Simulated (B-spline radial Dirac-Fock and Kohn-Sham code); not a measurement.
Pa⁵⁺: non-radiative channels of the K vacancy

System: protactinium as Pa⁵⁺ in the configuration 1s2 2s2 2p6 3s2 3p6 3d10 4s2 4p6 4d10 4f14 5s2 5p6 5d10 6s2 6p6.

Model: independent-particle radiative and Coulomb Auger rates from relativistic LDA hole-state orbitals, with Dirac-Fock energies. Program: a radial atomic solver. Kinetic energies are configuration averages from the vacuum level; the two-hole energies are estimated from single-hole states. The rates lack the Breit term, which in heavy atoms raises K-L1L1 and K-L1L2.

| transition | kinetic energy (eV) | width (meV) | share (%) |
| --- | --- | --- | --- |
| K-L1L1 | 69987.3 | 197 | 9.8 |
| K-L1L2 | 70793.2 | 311 | 15.4 |
| K-L1L3 | 74411.8 | 176 | 8.7 |
| K-L2L3 | 75149.6 | 388 | 19.2 |
| K-L3L3 | 78761.7 | 126 | 6.3 |
| K-L1M1 | 85918.8 | 80.7 | 4.0 |
| K-L1M2 | 86262.1 | 72.5 | 3.6 |
| K-L2M3 | 87903.5 | 80.3 | 4.0 |
| K-L3M2 | 90644.1 | 69.4 | 3.4 |
| K-L3M3 | 91495.6 | 52.7 | 2.6 |

The listed channels hold 77 % of the non-radiative rate. Summed by principal shells, of 2.02 eV in all: KLL 60.4 %, KLM 26.1 %, KLN 6.8 %, KMM 2.7 %, KLO 1.6 %, KMN 1.4 %.

Values without a named source are computed, but for edge energies of neutral atoms, which are taken from tables.
